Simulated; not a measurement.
Computed with an electronic-structure code on PBE0-D4/def2-TZVP structures; ΔE is electronic, products minus reactants. CBS: MP2 limit from def2 TZ/QZ plus the TZ coupled-cluster correction, frozen cores. Double bonds are as drawn, so ΔE can hold a change between cis and trans. One conformer a species, not always the lowest.

`O/[C]([AlH2])=C\Cl` + `BOC` → `BO[CH2][AlH2]` + `O/C=C\Cl`  (formal exchange of groups at the Al–C bond)

| species | CCSD(T)/CBS(def2) energy (Eh) |
| --- | --- |
| `O/[C]([AlH2])=C\Cl` | -855.43711 |
| `BOC` | -141.04597 |
| `BO[CH2][AlH2]` | -383.63629 |
| `O/C=C\Cl` | -612.83223 |

Question: Work out ΔE.

Answer: ΔE = (-383.63629) + (-612.83223) − (-855.43711) − (-141.04597) = 0.01456 Eh = +38.2 kJ/mol.

Largest T1 diagnostic among the species: 0.014.

Wall times of runs on species here: PBE0-D4/def2-TZVP vibrational analysis (3 runs), 28 s to 2.4 min each. They ran on 2 to 4 threads of Arm Neoverse V1 or Intel Xeon Platinum 8259CL. Shared hosts; development build.
